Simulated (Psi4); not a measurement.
Ca (SMILES [Ca]), singlet.

Psi4 was given this input:
```
memory 2 GB

molecule {
0 1
Ca    0.00000000    0.00000000    0.00000000
}

set {
  basis def2-qzvpp
}

energy('pbe0')
print_variables()
```

Task: Predict the total energy from PBE0/def2-QZVPP run with Psi4 1.11.

Result: -677.3893 Eh
